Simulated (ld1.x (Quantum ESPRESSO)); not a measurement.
# Building the PAW potential for gold (Au) (PBE, scalar-relativistic).

Au, PAW, made with ld1.x (Quantum ESPRESSO) 7.5 (PBE, scalar-relativistic). Core [Kr] 4d10 4f14 5s2, reference 5p6 5d10 6s1 6p0. Waves: 6s (bound): rcut 2.25, rcutus 2.70 bohr; 6s channel at -0.1 Ry: rcut 2.25, rcutus 2.70 bohr; 5p (bound): rcut 1.80, rcutus 1.95 bohr; 6p (bound, empty): rcut 1.80, rcutus 1.95 bohr; 5d (bound): rcut 1.20, rcutus 1.50 bohr; 5d channel at 4.5 Ry: rcut 1.20, rcutus 1.50 bohr. Local part: all-electron potential smoothed inside 2.15 bohr (lloc = -1). Core correction: Bessel-smoothed model core, default radius (core density twice the valence density). Augmentation charge: PSQ, radius 1.20 bohr.

All-electron outer shells of the reference configuration (PBE, scalar-relativistic, ld1.x):

```tsv
shell	level (eV)	outermost node (bohr)	outermost maximum (bohr)
5s	-108.37	0.48	0.84
4f	-81.12	–	0.37
5p	-59.78	0.52	0.96
5d	-6.88	0.56	1.21
6s	-5.76	1.11	2.32
6p	-0.77	1.32	3.64
```

Q: Is a potential produced?

A: No. ld1.x (Quantum ESPRESSO) 7.5 stopped with "new_paw_hamiltonian: negative rho": the spherical valence density built from the smooth waves and the augmentation charge turned negative at some radius.

Time and hardware: the run behind this lasted 0.31 s of wall time on one thread (processor not recorded).
